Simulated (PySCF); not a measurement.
A GIAO shielding run with PySCF 2.14 (density fitting, non-relativistic, gas phase) on SMILES C[C@@H](CS)[Si@@H](F)C[SiH3], C4H13FSSi2:

```
$ OMP_NUM_THREADS=1 python probes_run.py task.json out

{"job": {"kind": "nmr", "xc": "PBE0", "basis": "pcSseg-1"}, "charge": 0, "multiplicity": 1}
C     -1.763586     1.347661    -0.081703
C     -1.302385    -0.009538     0.442553
C     -1.706974    -1.123723    -0.509817
S     -3.523527    -1.299150    -0.688401
Si     0.581226    -0.042787     0.769253
F      0.903981    -1.531346     1.327721
C      1.620334     0.203396    -0.786840
Si     3.500744     0.195515    -0.481231
H     -1.538651     2.132629     0.635923
H     -1.265489     1.586032    -1.019277
H     -2.837522     1.341564    -0.261573
H     -1.810068    -0.190590     1.397823
H     -1.323069    -2.090084    -0.183556
H     -1.357902    -0.923071    -1.522531
H     -3.760224    -1.583478     0.591344
H      0.921081     0.830357     1.885032
H      1.347973     1.143403    -1.264758
H      1.383076    -0.583711    -1.504128
H      4.176607     0.396799    -1.766861
H      3.910400    -1.079562     0.101039
H      3.835054     1.296626     0.424515
```

Hardware: 1 thread of an Intel Xeon, shared host. The job also computes population analyses, field gradients.

Question: How large is the calculation?

Answer: 90 electrons, 222 basis functions and 1222 auxiliary functions.

Question: How long does it take, and how much memory does it need?

Answer: 2.5 min of wall time, with 13 SCF cycles and 5 response iterations; peak memory 1.1 GiB. Times on a shared host scatter by some tens of per cent.
